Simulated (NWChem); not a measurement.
System: CH6BFO; SMILES of its parts BF.CO

Here is an NWChem input.

```
start job
memory heap 200 mb stack 900 mb global 1100 mb
geometry units angstroms noautosym nocenter noautoz
  B     -0.605736    -0.950080    -0.243832
  H     -0.539256    -0.823177    -1.462980
  H     -1.685526    -1.273287     0.230654
  F      0.504227    -1.506438     0.331335
  C      0.589678     1.408543    -0.168793
  O     -0.522489     0.647583     0.296941
  H      0.538055     1.554944    -1.258316
  H      1.479727     0.819230     0.077628
  H      0.622851     2.372417     0.357423
  H     -1.361434     1.079758     0.090917
end
basis spherical
  B library sto-3g
  H library sto-3g
  F library sto-3g
  C library sto-3g
  O library sto-3g
end
dft
  xc hfexch
  iterations 150
end
property
  shielding
  efieldgrad
end
task dft property
```

STO-3G and 3-21G are far too small for this property and stand as cheap habits. Coordinates come from a PBE0/def2-SVP optimisation.

GIAO values for the isolated, static molecule; σ is the absolute isotropic shielding, δ = σ(reference) − σ with the isolated reference molecule computed at the same levels (11B: boron trifluoride, 13C: tetramethylsilane, 19F: trichlorofluoromethane, 1H: tetramethylsilane).

Atoms are numbered as in the input.

Q: Give the results of this calculation. (Hartree-Fock/STO-3G, GIAO.) Quantities: δ B1 (ppm); δ H2 (ppm); δ H3 (ppm); δ F4 (ppm); δ C5 (ppm); δ H7 (rotor mean) (ppm); δ H10 (ppm).

A: The δ B1 (ppm) comes out as 0.8 and the δ H2 (ppm) is 1.88. The δ H3 (ppm) is 2.14 and the δ F4 (ppm) is -92.8. The δ C5 (ppm) is 52.0 and the δ H7 (rotor mean) (ppm) is 2.82. The δ H10 (ppm) comes out as 0.34.
